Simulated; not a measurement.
Species: the beryllium ion Be3+. Configuration: 1s1.

Calculated with a radial shooting solver on a logarithmic mesh with Libxc functionals: Dirac Kohn-Sham, PBE, spin-unpolarised, spherical densities, point nucleus.

Energy parts (eV):
part                    energy
total                 -211.907
kinetic                211.561
electron-nucleus      -429.212
Hartree                 33.361
exchange-correlation   -27.616

Orbitals (lengths in bohr, moments of r in powers of bohr; <r^-3> diverges for s and p1/2):
orbital  occ.  eigenvalue (eV)  <1/r>  <r^-3>
1s1/2       1        -185.9239  3.943       -

The highest occupied level is 1s1/2 at -185.92 eV. The density falls to 0.001 e/bohr^3 at r = 1.27 bohr.

The run behind this took 0.02 s of wall time on one thread (processor not recorded).
